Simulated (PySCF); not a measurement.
Bonds (- single, = double, # triple, : aromatic): N1#C2 1.161 Å, C2-Ga3 1.973 Å, Ga3-C4 1.973 Å, C4#N5 1.161 Å, Ga3-C6 1.973 Å, C6#N7 1.161 Å, Ga3-C8 1.974 Å, C8#N9 1.161 Å. Formal charges: Ga3 -1.

Total charge -1.

Geometry: PBE0-D3(BJ)/def2-SVP; GIAO absolute shieldings from PySCF, gas phase, non-relativistic, averaged over equivalent atoms.

At PBE0/pcSseg-1 (177 basis functions, 27 s wall time on 1 thread of an x86-64 server CPU, shared host):
```
      atoms  σ (ppm)
N1/N5/N7/N9    -86.0
C2/C4/C6/C8     53.0
        Ga3   1647.6
```

Question: Estimate the result of repeating the calculation with KT2/pcSseg-2.

Answer: 
```
      atoms  σ at KT2/pcSseg-2  change
N1/N5/N7/N9              -58.0   +28.0
C2/C4/C6/C8               61.8    +8.8
        Ga3             1647.7    +0.1
```

The largest change is at N1/N5/N7/N9 (nitrile nitrogen). Cost: 351 basis functions, 60 s wall time on 1 thread of an x86-64 server CPU, shared host.

Relativistic effects, spin–orbit coupling among them, are left out; they matter for Ga and for the light atoms bonded to it.
